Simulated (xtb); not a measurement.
H₉PSi₃, charge -1, doublet, geometry from GFN2-xTB (a state made from the parent by changing its charge; the spin is typed, not shown lowest); GFN2-xTB (xtb 6.7.1).

This input is right and runs as meant.

Here is a job for xtb.
```
$ xtb mol.xyz --gfn 2 --chrg -1 --uhf 1 --json

# file mol.xyz
13

Si    -0.68699077     1.65572877    -0.88460613
P      0.40901411    -0.22021910    -0.72392381
Si     1.53381925     0.08784400     1.52792075
Si    -1.18336805    -1.55666879    -0.07416283
H      0.01777200     2.53528288    -1.82662732
H     -0.86366762     2.43370020     0.35868496
H     -2.04760564     1.47403821    -1.41671503
H      2.65455238     0.88221085     0.99493559
H      1.98164421    -1.31630438     1.58815210
H      1.60629184     0.45213044     2.98614720
H     -0.84100581    -2.92805252    -0.47388882
H     -2.48019588    -1.24755869    -0.69724061
H     -1.45144314    -1.59881614     1.37728382
```

It converges to -12.45327 Eh.

Edit:
```diff
 # file mol.xyz
-13
+14
```

### Question
Predict the outcome of the edited job.

### Answer
The first line of the XYZ file counts one atom too many. The program stops before any SCF cycle: `-1- Error: Atom number missmatch in xyz file`.

Edit:
```diff
-$ xtb mol.xyz --gfn 2 --chrg -1 --uhf 1 --json
+$ xtb mol.xyz --gfn 2 --uhf 1 --json
+# file .CHRG
+0
+
```

### Question
What does the program do after this edit?

### Answer
A .CHRG file left from another job sets the charge, as no --chrg was typed. The run ends without an error, but with the wrong result: -12.27125 Eh against -12.45327 Eh for the correct input (114.2 kcal/mol). Signs: gap 2.53 eV in place of 1.25 eV; gradient norm 0.065 Eh/bohr in place of 0.000 Eh/bohr.

Edit:
```diff
-$ xtb mol.xyz --gfn 2 --chrg -1 --uhf 1 --json
+$ xtb mol.xyz --gfn 3 --chrg -1 --uhf 1 --json
```

### Question
Predict the outcome of the edited job.

### Answer
--gfn 3 names no method. The program accepts it and gives the same energy as the correct input, -12.45327 Eh, so here the slip does no harm.

Edit:
```diff
-Si     1.53381925     0.08784400     1.52792075
+Si    1.53381925    0.08784400
```

### Question
Predict the outcome of the edited job.

### Answer
The z coordinate of atom 3 was lost. The program stops before any SCF cycle: `-1- Error: Could not parse coordinates from xyz file`.

Edit:
```diff
-$ xtb mol.xyz --gfn 2 --chrg -1 --uhf 1 --json
+$ xtb mol.xyz --gfn 2 --chrg -1 --uhf 1 --solvent --json
```

### Question
What does the program do after this edit?

### Answer
An option is misspelt. The program ignores the option; the run is otherwise unchanged.
